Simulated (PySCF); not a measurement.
C2H3BF2O, SMILES CC(=O)B(F)F. Atoms are numbered in the order given.

```xyz
9

C     -0.8733    -1.7658     0.0000
C      0.2712    -0.7788     0.0000
O      1.4351    -1.1233     0.0000
B     -0.0724     0.8011     0.0000
F      0.8846     1.7009     0.0000
F     -1.3290     1.2153     0.0000
H     -1.5116    -1.6019    -0.8842
H     -1.5116    -1.6019     0.8842
H     -0.4844    -2.7933     0.0000
```

Geometry: ωB97X-D3(BJ)/def2-SVP. The structure was generated by enumeration, and PubChem lists no compound with its InChIKey, so it may never have been made. Other conformers were not sampled.

Two levels are set side by side: PBE/pcSseg-1 (PySCF) and PBE0/pcSseg-1 (PySCF). GIAO shifts against BF3 (¹¹B), CFCl3 (¹⁹F), H2O (¹⁷O), TMS (¹H), TMS (¹³C) at the same level; non-relativistic, no solvent, atoms listed together averaged. Differences are taken from unrounded values.

```tsv
quantity	PBE0
δ(¹³C) of C1 (ppm)	41.4
δ(¹³C) of C2 (ppm)	228.1
δ(¹⁷O) of O3 (ppm)	909.1
δ(¹¹B) of B4 (ppm)	-1.9
```

**Question.** What does PBE give, and how far is it from PBE0? (An estimate is asked for; the answer gives what the named calculation found.)

**Answer.** 
```tsv
quantity	PBE	PBE minus PBE0
δ(¹³C) of C1 (ppm)	43.0	1.6
δ(¹³C) of C2 (ppm)	227.0	-1.2
δ(¹⁷O) of O3 (ppm)	894.9	-14.2
δ(¹¹B) of B4 (ppm)	-3.4	-1.5
```

Rough cost on one machine, each run with all the roots and properties that it gave: PBE0 against PBE within a factor of 2.
